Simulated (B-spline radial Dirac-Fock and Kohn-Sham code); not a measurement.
Binding energies of Rf⁶⁰⁺ at several levels of theory

System: rutherfordium as Rf⁶⁰⁺, configuration [Kr] 4d8 (predicted ground configuration).

The density-functional columns are spherical, spin-unpolarised Dirac-Kohn-Sham results without Breit or QED terms: −ε is minus the orbital energy of the initial state and ΔSCF the difference of two total energies. The reference in the last column comes from Dirac-Fock ΔSCF + Breit + QED. All numbers are from a B-spline atomic structure program, in eV; a selection of levels is shown. For the 1s level of heavy atoms much of the gap between ΔSCF and the reference is the Breit and QED part, -1146.8 eV here; for other levels the error of the functional can be larger.

| level | LDA −ε | LDA ΔSCF | Dirac-Fock |
| --- | --- | --- | --- |
| K | 160375.3 | 161371.7 | 160208.8 |
| L1 | 34162.2 | 34388.0 | 34376.4 |
| L2 | 33264.3 | 33555.2 | 33374.5 |
| L3 | 26076.7 | 26291.3 | 26269.9 |
| M1 | 11353.5 | 11442.9 | 11506.2 |
| M2 | 10936.4 | 11032.4 | 11055.4 |
| M3 | 9193.0 | 9274.8 | 9314.7 |
| N1 | 5150.9 | 5197.5 | 5225.9 |
| N2 | 4959.3 | 5006.9 | 5014.5 |
| N3 | 4386.9 | 4429.4 | 4445.7 |
| N4,5 | 4031.9 | 4075.6 | 4071.0 |

Values without a named source are computed, but for edge energies of neutral atoms, which are taken from tables.
